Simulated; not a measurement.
Rn2+, configuration [Hg] 6p4.

Method: Dirac Kohn-Sham, PBE, spin-unpolarised, spherical densities, finite nucleus; open shells are shared between the two j in proportion to 2j + 1; Fermi nuclear charge, rms radius 5.6915 fm; computed with a radial shooting solver on a logarithmic mesh with Libxc functionals.

Energy parts (eV):
total: -642482.30
kinetic: 761067.48
electron-nucleus: -1635093.91
Hartree: 243071.31
exchange-correlation: -11527.19

Orbitals (lengths in bohr, moments of r in powers of bohr; <r^-3> diverges for s and p1/2):
\begin{tabular}{lrrrr}
orbital & occ. & eigenvalue (eV) & <r^-3> & <r^2> \\ \hline
1s1/2 & 2 & -98375.34 & - & 0.0003154 \\
2s1/2 & 2 & -17914.18 & - & 0.004698 \\
2p1/2 & 2 & -17246.18 & - & 0.003278 \\
2p3/2 & 4 & -14495.73 & 27700 & 0.004452 \\
3s1/2 & 2 & -4407.819 & - & 0.03039 \\
3p1/2 & 2 & -4102.519 & - & 0.02747 \\
3p3/2 & 4 & -3480.456 & 6674 & 0.03371 \\
3d3/2 & 4 & -2981.296 & 1178 & 0.02553 \\
3d5/2 & 6 & -2851.043 & 940.5 & 0.02721 \\
4s1/2 & 2 & -1065.760 & - & 0.1436 \\
4p1/2 & 2 & -930.7631 & - & 0.1446 \\
4p3/2 & 4 & -774.4068 & 1689 & 0.1742 \\
4d3/2 & 4 & -555.0759 & 274.6 & 0.1776 \\
4d5/2 & 6 & -525.9407 & 213.8 & 0.1875 \\
4f5/2 & 6 & -239.6721 & 49.66 & 0.1937 \\
4f7/2 & 8 & -232.6304 & 46.84 & 0.1992 \\
5s1/2 & 2 & -220.4962 & - & 0.6630 \\
5p1/2 & 2 & -171.5268 & - & 0.7403 \\
5p3/2 & 4 & -138.8376 & 350.0 & 0.9010 \\
5d3/2 & 4 & -68.4531 & 42.76 & 1.271 \\
5d5/2 & 6 & -64.0106 & 32.68 & 1.355 \\
6s1/2 & 2 & -40.3326 & - & 3.664 \\
6p1/2 & 1.33333 & -28.1511 & - & 4.847 \\
6p3/2 & 2.66667 & -23.7656 & 45.92 & 6.039 \\
\end{tabular}

The highest occupied level is 6p3/2 at -23.766 eV. The electron density at the nucleus is 3.76e+06 e/bohr^3. Summed over all electrons, <r^2> = 55.93 bohr^2, which gives a Langevin (diamagnetic) susceptibility term of -44.3 x 10^-6 cm^3/mol. For comparison, the ionisation energy in NIST's Atomic Spectra Database is 29 eV (semi-empirical). In exact Kohn-Sham theory the highest level is minus the ionisation energy, but local and semilocal functionals leave it too shallow, through self-interaction and a potential that decays too fast; potentials with the right tail come closer. The density falls to 0.001 e/bohr^3 at r = 4.02 bohr.

Beside tabulated values, note that spin-unpolarised runs miss the spin-polarisation part of the exchange energy of open shells.

Run time: the run behind this took 0.23 s of wall time on one thread (processor not recorded).
